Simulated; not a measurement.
Sg, configuration [Rn] 5f14 6d4 7s2.

All-electron calculation, scalar-relativistic Kohn-Sham, r2SCAN, spin-polarised, spherical densities, finite nucleus; open shells are filled with parallel spins first (spin-orbit coupling, left out, can overturn this in heavy ions); meta-GGA in the generalised Kohn-Sham scheme; Fermi nuclear charge, rms radius 5.97 fm (estimated from 0.836 A^(1/3) + 0.57 fm). Program: a radial shooting solver on a logarithmic mesh with Libxc functionals.

Energy parts (eV):
total: -1100960.12
kinetic: 1394899.00
electron-nucleus: -2878557.06
Hartree: 399409.56
exchange-correlation: -16711.63

Orbitals (lengths in bohr, moments of r in powers of bohr; r(max) is where P^2 peaks; r(90%) holds 90 % of the orbital's charge):
orbital  occ.  eigenvalue (eV)    r(max)  r(90%)   <1/r>
1s up       1        -165869.9  0.006074  0.0205   163.2
1s down     1        -165869.9  0.006074  0.0205   163.2
2s up       1        -32920.20   0.03812  0.0718   38.59
2s down     1        -32920.08   0.03812  0.0718   38.59
2p up       3        -25655.66   0.03432  0.0734   29.10
2p down     3        -25655.55   0.03432  0.0734   29.10
3s up       1        -8696.295    0.1093   0.174   13.95
3s down     1        -8696.293    0.1093   0.174   13.95
3p up       3        -6735.488    0.1160   0.189   11.36
3p down     3        -6735.483    0.1160   0.189   11.36
3d up       5        -5397.571   0.09582   0.179   10.31
3d down     5        -5397.515   0.09582   0.179   10.31
4s up       1        -2408.186    0.2424   0.361   6.107
4s down     1        -2408.121    0.2424   0.361   6.107
4p up       3        -1770.612    0.2664   0.402   5.123
4p down     3        -1770.568    0.2664   0.402   5.123
4d up       5        -1258.339    0.2690   0.425   4.600
4d down     5        -1258.274    0.2690   0.425   4.600
4f up       7        -761.7251    0.2286   0.421   4.249
4f down     7        -761.6593    0.2286   0.421   4.249
5s up       1        -584.6681    0.4887   0.714   2.846
5s down     1        -584.4531    0.4887   0.714   2.846
5p up       3        -377.8793    0.5521   0.822   2.381
5p down     3        -377.7170    0.5522   0.822   2.380
5d up       5        -196.5790    0.6103   0.957   2.020
5d down     5        -196.4598    0.6104   0.957   2.020
5f up       7         -30.0840    0.7022    1.34   1.518
5f down     7         -29.6733    0.7017    1.32   1.528
6s up       1         -92.1563     1.002    1.55   1.236
6s down     1         -91.3575    0.9994    1.53   1.247
6p up       3         -41.9969     1.224    2.00  0.9392
6p down     3         -39.9374     1.213    1.96  0.9578
6d up       4          -4.6735     1.737    3.59  0.5658
6d down     0          -1.8155     1.723    4.08  0.5381
7s up       1          -7.8593     2.501    4.25  0.4354
7s down     1          -5.6678     2.653    4.76  0.3924

The highest occupied level is 6d up at -4.674 eV. The electron density at the nucleus is 2.34e+07 e/bohr^3 (large components only). The density falls to 0.001 e/bohr^3 at r = 4.78 bohr.

The run behind this needed 0.28 s (wall time) on one thread (processor not recorded).
